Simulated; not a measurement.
**Question.** Name a neutral molecule of B, C, O, Si and H with HOMO–LUMO gap (ωB97M-V/def2-TZVPP) between 10.25 and 10.55 eV and LUMO energy (B3LYP/def2-TZVPP) between -1.55 and -1.25 eV (PBE0-D4/def2-TZVP geometry).

**Answer.** `BCC(O)[SiH3]` (10.38 eV, -1.48 eV); `BC(O)[SiH2]C` (10.41 eV, -1.42 eV); `OC1COB1[SiH3]` (10.28 eV, -1.39 eV); `COB[SiH2][SiH3]` (10.30 eV, -1.35 eV); `C[SiH2]BO[SiH3]` (10.30 eV, -1.37 eV); `C[SiH2]OB[SiH3]` (10.45 eV, -1.36 eV). Other molecules can fit too; these were computed, each in one conformer that needn't be the lowest.

B3LYP here is the variant with VWN-RPA as its local correlation; programs differ in this.

Wall-clock time of a run on species here: PBE0-D4/def2-TZVP vibrational analysis, 2.9 min. It ran on 4 threads of Arm Neoverse V2. Shared host; development build.
